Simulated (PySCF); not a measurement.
Geometry (Å), atoms numbered from 1 in this order:
```xyz
20

C    -0.4008   -2.3828    0.8166
C    -0.6652   -1.0569    0.1751
C    -1.5623   -0.1778    0.6053
C    -1.7959    1.1736   -0.0034
O    -1.4175    2.2215    0.8652
O     0.0829   -0.8264   -0.9471
Si    1.5943   -0.3424   -1.2380
C     1.9029    1.4260   -0.5415
F     1.6234    1.4549    0.8193
H     0.6229   -2.4110    1.1884
H    -0.5108   -3.1750    0.0778
H    -1.0860   -2.5574    1.6393
H    -2.1389   -0.4040    1.4880
H    -1.2620    1.2513   -0.9607
H    -2.8639    1.3238   -0.1877
H    -0.5051    2.0751    1.1441
H     1.5923   -0.3041   -2.6907
H     2.5882   -1.2172   -0.6147
H     1.2577    2.1845   -0.9932
H     2.9385    1.7550   -0.6453
```

Theory: NMR shieldings at PBE0/pcSseg-1/GIAO, coordinates at the GFN2-xTB level, in PySCF 2.14 (one computed conformer, one averaged value for each set of equivalent atoms, no relativistic terms, no solvent model).

δ = σ(ref) − σ, references computed at the same level: 13C and 1H and 29Si vs TMS; H2O for 17O; 19F against CFCl3.

```
      atoms  nucleus  count  Hirshfeld charge  δ (ppm)
         O5      17O      1             -0.24     39.2
        H13       1H      1              0.04        ?
         O6      17O      1             -0.19     99.1
         C3      13C      1             -0.09    118.8
         F9      19F      1             -0.11   -310.7
H10/H11/H12       1H      3              0.05     1.98
    H17/H18       1H      2             -0.07        ?
        H16       1H      1              0.13     0.60
         C2      13C      1              0.08        ?
         C1      13C      1             -0.12     23.5
    H14/H15       1H      2              0.03     4.48
    H19/H20       1H      2              0.05     5.00
         C4      13C      1             -0.01        ?
         C8      13C      1             -0.07     83.4
        Si7     29Si      1              0.41        ?
```

Fill in the missing shifts.

Answers


- C2: 156.9 ppm, alkene carbon bearing oxygen; an sp2 carbon further deshielded by the attached heteroatom
- C4: 61.5 ppm, allylic sp3 CH2 bonded to O; pulled downfield by the heteroatom
- H13: 5.29 ppm, hydrogen on a β carbon of an enol-ether or enamine type C=C; attached to an sp2 carbon and in the plane of the double bond
- H17/H18: 5.09 ppm, hydrogen on a silicon bonded to C, O
- Si7: -35.2 ppm, silicon bonded to C, O, 2 H

Exchangeable OH/NH protons stand at their gas-phase positions; hydrogen bonding in a real sample shifts them, mostly to higher δ. Shifts are as computed. Against solution values, carbons near 30 ppm lie about +3 ppm off and those near 130 ppm about +5 ppm. Of 1211 compounds with measured shifts, 218 miss one by over three times the rms of a fit or turn the order of signals round; such compounds aren't used in these exercises. Unscaled 19F shifts against computed CFCl3 carry errors that often reach 10 to 50 ppm. Experimental scales use liquid or dissolved standards, which lie at an offset from isolated H2O (liquid H2O: subtract about 36 ppm).

Time and hardware: the PBE0/pcSseg-1 NMR shielding run behind this (20 atoms in its input) took 36 s of wall time on one thread of Arm Neoverse V2, with a peak memory of 1 GiB. The host was shared, so the time is rough.
